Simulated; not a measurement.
Program: an electronic-structure code.

The input (input.yaml):

```yaml
crystal:
  periodic: [false, false, false]
  atoms:
    - { symbol: Al, position_ang: [0.115058, -0.308467, -0.049042] }
    - { symbol: Cl, position_ang: [-0.218128, -1.280645, 1.820226] }
    - { symbol: "N", position_ang: [1.680771, -0.545491, -0.857538] }
    - { symbol: H, position_ang: [2.480386, -0.98061, -0.410949] }
    - { symbol: H, position_ang: [1.94401, -0.17025, -1.760682] }
    - { symbol: "N", position_ang: [-1.274757, 0.546087, -0.785698] }
    - { symbol: H, position_ang: [-2.219889, 0.448748, -0.429153] }
    - { symbol: H, position_ang: [-1.298883, 0.902811, -1.734749] }
    - { symbol: Si, position_ang: [-0.14723, 2.832928, 1.153736] }
    - { symbol: H, position_ang: [0.512059, 3.778986, 2.115386] }
    - { symbol: H, position_ang: [-0.244972, 3.487617, -0.185802] }
    - { symbol: H, position_ang: [-1.483928, 2.439372, 1.687651] }
    - { symbol: H, position_ang: [0.759801, 1.628013, 1.062615] }
basis:
  gaussian: { orbitals: cc-pVDZ }
hamiltonian:
  xc: pbe0
neb:
  order_check: false
  images: 4
  f_tol: 0.05
  max_iterations: 8
  climbing: false
  final_atoms:
    - { symbol: Al, position_ang: [0.00874407, 0.70361137, -0.58671856] }
    - { symbol: Cl, position_ang: [0.12465962, -0.41051807, 2.85556885] }
    - { symbol: "N", position_ang: [1.55212752, -0.00654516, -1.14741439] }
    - { symbol: H, position_ang: [1.65645184, -0.89879865, -1.61872847] }
    - { symbol: H, position_ang: [2.46595183, 0.3567965, -0.90055541] }
    - { symbol: "N", position_ang: [-1.55683502, -0.00560078, -1.08095945] }
    - { symbol: H, position_ang: [-1.68624884, -0.88173943, -1.57571398] }
    - { symbol: H, position_ang: [-2.45458907, 0.34451374, -0.76525119] }
    - { symbol: Si, position_ang: [0.02397582, 2.81214121, 0.67170963] }
    - { symbol: H, position_ang: [0.57462835, 2.624398, 2.07110609] }
    - { symbol: H, position_ang: [0.88340476, 3.88222815, 0.05946227] }
    - { symbol: H, position_ang: [-1.3488998, 3.39336042, 0.86305455] }
    - { symbol: H, position_ang: [0.36092692, 0.8652517, 2.78044107] }
  initial_path: idpp
  optimiser: cg
```

Run as:

```bash
$ dft run input.yaml --threads 4 --pin off --max-ram 5120MiB --backend cpu --events-out ev --progress --plain --runs-dir out
```

Task: Does this input run?

Result: The program refused the input.

```
Error: YAML parse error: error: line 42 column 14: unknown variant `cg`, expected one of quadratic_models, fire, lbfgs
  --> <input>:42:14
   |
40 |     - { symbol: H, position_ang: [0.36092692, 0.8652517, 2.78044107] }
41 |   initial_path: idpp
42 |   optimiser: cg
   |              ^ unknown variant `cg`, expected one of quadratic_models, fire, lbfgs
```

The PBE0/cc-pVDZ path search behind this (13 atoms in its input) lasted 0.02 s of wall time on 4 threads of Arm Neoverse V2. The host was shared, and the program was a development build.
